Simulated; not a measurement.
The same path of ClF2GeH + H2O (8 atoms, charge 0, multiplicity 1) was run 3 times with different band settings. Lost on the way: Ge1–H2, O6–H8. Made: Ge1–O6, H2–H8.

The calculation used RKS PBE0-D4/def2-SVP.

Relaxed end points:

```xyz
8
Properties=species:S:1:pos:R:3
Ge -0.185 -0.118 0.153
H -0.875 -0.298 1.491
F 1.523 -0.419 0.095
Cl -0.687 1.574 -1.068
F -0.738 -1.436 -0.827
O 0.879 1.652 1.529
H 0.774 2.462 1.013
H 1.791 1.374 1.365
```

```xyz
8
Properties=species:S:1:pos:R:3
Ge 0.261 0.566 -0.633
H 0.085 0.019 2.643
F 1.624 -0.276 -1.244
Cl -0.898 1.261 -2.244
F -0.604 -0.602 0.289
O 0.734 1.866 0.412
H 0.818 1.578 1.331
H 0.462 0.380 3.198
```

Common settings: movable images 5; climbing image yes; spring 5.0 eV/Å²; start path through a guess of the saddle point; force threshold 0.05 eV/Å; iteration limit 60; end points relaxed.

| run | optimiser | largest step |
| --- | --- | --- |
| 1 | quadratic models (default) | default |
| 2 | lbfgs | 0.02 Å |
| 3 | fire | default |

(1) What does each run give, and how far can it be trusted?

Answers

(1) Run 1: converged after 31 iterations, highest image 1.939 eV above the first end. Neighbouring images differ by up to 1.6 eV, so the band resolves the path poorly. A vibrational analysis at the climbing image gives one clearly imaginary mode, 1415i cm⁻¹: a first-order saddle point.
Run 2: not converged after 60 iterations, highest image 2.336 eV above the first end. The band didn't meet its force threshold, so its energies are provisional: the largest band force was still 0.88 eV/Å, and over the last iterations the top stayed at 2.34 eV.
Run 3: not converged after 60 iterations, highest image 2.077 eV above the first end. The band didn't meet its force threshold, so its energies are provisional: the largest band force was still 0.29 eV/Å, and over the last iterations the top moved between 2.08 and 2.09 eV.
The orbitals stay closed-shell, which can raise the energy where a bond breaks towards radicals; this wasn't checked here.

Cost: 6 timed runs behind this (2 unconverged or failed) lasted 70 s to 13 min of wall time each (median 4 min), on 2 threads of Intel Xeon 6975P-C (Granite Rapids). Among them: PBE0-D4/def2-SVP relaxation (2 runs, 8 atoms), 70 to 86 s each; PBE0-D4/def2-SVP vibrational analysis, 84 s; PBE0-D4/def2-SVP path search (8 atoms), 6.6 min. Launch command: `dft run input.yaml --threads 2 --pin off --max-ram 3072MiB --backend cpu --events-out ev --progress --plain --runs-dir out`. The times give a sense of scale, and aren't a controlled comparison. The hosts were shared with other jobs. The program was a development build.
